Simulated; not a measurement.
input.yaml

```yaml
crystal:
  periodic: [false, false, false]
  atoms:
    - { symbol: Ge, position_ang: [0.025956, 0.067232, 0.008328] }
    - { symbol: Ge, position_ang: [-0.002554, 6.2e-05, 2.430953] }
    - { symbol: H, position_ang: [-1.437972, -0.226649, 2.932338] }
    - { symbol: H, position_ang: [0.902906, -1.137079, 2.930837] }
    - { symbol: H, position_ang: [0.518593, 1.341244, 2.980452] }
    - { symbol: H, position_ang: [1.440584, 0.183799, -0.590696] }
    - { symbol: H, position_ang: [-0.906233, 1.138455, -0.588746] }
    - { symbol: F, position_ang: [-0.600881, -1.473165, -0.543066] }
basis:
  gaussian: { orbitals: def2-SVP }
hamiltonian:
  xc: pbe0
md:
  timestep: 0.5
  n_steps: 300
  ensemble: nvt_nose_hoover
  temperature: 300.0
  initial_velocities: maxwell_boltzmann
  seed: 821378
  temperature_schedule:
    - { n_steps: 75, end_temperature: 300.0 }
    - { n_steps: 225, end_temperature: 600.0 }
```

Launched with:

```bash
$ dft run input.yaml --threads 2 --pin off --max-ram 3072MiB --backend cpu --events-out ev --progress --plain --runs-dir out
```

Hardware: 2 threads of Arm Neoverse V1, with other jobs on the host.

Problem. Roughly how long does this run take, and how much memory?

Solution. 14 min, with a peak of 0.24 GiB, for 301 ionic steps.
